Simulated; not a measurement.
## Energy profile

The step: CH₁₂Ge₄ ([CH3][Ge]([GeH3])([GeH3])[GeH3]) + HCl → CH₉ClGe₃ ([CH3][Ge]([Cl])([GeH3])[GeH3]) + GeH₄; bonds formed: Ge1–Cl7, Ge2–H6; bonds broken: Ge1–Ge2, H6–Cl7 (atoms numbered as in the saddle structure below).

```xyz
19
angstrom
Ge -0.3431 -0.0611 -0.3133
Ge 1.9990 -0.1144 1.3737
Ge -0.2584 1.8208 -1.8353
Ge -2.2723 -0.5772 1.0560
C 0.5147 -1.6775 -1.0627
H 0.6089 0.7514 1.0100
Cl -0.6294 2.2625 1.4092
H 2.4708 0.8596 2.4534
H 1.6747 -1.4995 1.9413
H 2.9749 -0.1988 0.1958
H -1.5570 2.6160 -1.7170
H 0.9783 2.6604 -1.5072
H -0.1122 1.2603 -3.2712
H -2.8126 -1.9579 0.6112
H -1.8230 -0.6721 2.5159
H -3.3395 0.4935 0.8384
H 0.6493 -2.4670 -0.3234
H -0.1871 -2.0388 -1.8220
H 1.4639 -1.4599 -1.5527
```

Electronic energies by CCSD(T) at an estimated basis limit (MP2 extrapolated from triple and quadruple zeta, plus CCSD(T) − MP2 in triple zeta), on PBE0-D4/def2-TZVP structures; CH13ClGe4, singlet; no counterpoise correction. Computed with an electronic-structure code (basis: def2-TZVPP and def2-QZVPP); correlated methods freeze the cores. Filled d shells of the heavier atoms are correlated. The def2 sets are not built for correlating such inner shells, so the correlated values are less sure here. Extrapolation: Hartree–Fock as exp(−7.88 √X), correlation as X^−2.97.

Q: Give the profile in eV, counted from the separated reactants. (An estimate is asked for; the value comes from the calculation.)

A: Computed:
```
                                                                                                                                                                             point      eV
separated: CH12Ge4 (linked as [CH3][Ge]([GeH3])([GeH3])[GeH3]; Ge1, Ge2, Ge3, Ge4, C5, H8, H9, H10, H11, H12, H13, H14, H15, H16, H17, H18, H19; singlet) + HCl (H6, Cl7; singlet)   0.000
                                                                                                                                                                   start structure  -0.101
                                                                                                                                                                            saddle   1.576
                                                                                                                                                                     end structure  -0.449
separated: CH9ClGe3 (linked as [CH3][Ge]([Cl])([GeH3])[GeH3]; Ge1, Ge3, Ge4, C5, Cl7, H11, H12, H13, H14, H15, H16, H17, H18, H19; singlet) + GeH4 (Ge2, H6, H8, H9, H10; singlet)  -0.377
```

T1 diagnostic: at most 0.013.

For scale, one of the runs: CCSD(T)/def2-TZVPP, 447 basis functions, launched by `dft run in.yaml --threads 5 --pin off --events-out ev --progress --plain --max-ram 66560MiB --backend cuda --devices 0, --max-vram 37GiB`. Hardware: 5 CPU threads of an AMD EPYC 7R13 and a share of one NVIDIA H100, shared host. Wall time 59 s; peak host memory 1.1 GiB.
